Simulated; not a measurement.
Ionisation ladder of antimony, from Sb I to Sb VI. Each ion is in the ground configuration listed by NIST, and IE = E(next ion) - E(this ion). Calculated with a radial shooting solver on a logarithmic mesh with Libxc functionals: Dirac Kohn-Sham, BLYP, spin-unpolarised, spherical densities, point nucleus; open shells fill j = l - 1/2 first.

species      configuration  E (hartree)  IE, Delta-SCF (eV)  -e(HOMO) (eV)   HOMO  <r> HOMO (bohr)  IE, NIST (eV)       kind  error (eV)
Sb I     [Kr] 4d10 5s2 5p3  -6484.16336               7.841          4.379  5p3/2             3.00          8.608       exp.      -0.768
Sb II    [Kr] 4d10 5s2 5p2  -6483.87522              16.333         12.224  5p1/2             2.62          16.63       exp.      -0.293
Sb III   [Kr] 4d10 5s2 5p1  -6483.27500              25.079         20.582  5p1/2             2.45         25.324       exp.      -0.245
Sb IV        [Kr] 4d10 5s2  -6482.35337              44.438         38.981  5s1/2             2.03          43.80       exp.      +0.634
Sb V         [Kr] 4d10 5s1  -6480.72030              55.700         49.979  5s1/2             1.96           55.0  semi-emp.      +0.700
Sb VI            [Kr] 4d10  -6478.67337              99.047         88.937  4d5/2             1.01          99.51       exp.      -0.463

Reference values: NIST Atomic Spectra Database (exp. = measured, semi-emp. = semi-empirical, theory = theoretical value adopted there). Errors are taken from the NIST values before rounding. The ionisation energy per charge of the ion left behind rises most, in proportion, at Sb VI ([Kr] 4d10), from 11.140 to 16.508 eV. Against the entries that are not theoretical the mean signed error is -1.6 % and the largest -8.9 %. Spin polarisation and multiplet splitting are left out, so open shells lie too high by an amount that depends on their filling.

Beside tabulated values, note that spin-unpolarised runs miss the spin-polarisation part of the exchange energy of open shells.

Run times: 7 timed runs behind this took 0.11 to 2.9 s of wall time each (median 0.13 s), on one thread (processor not recorded).
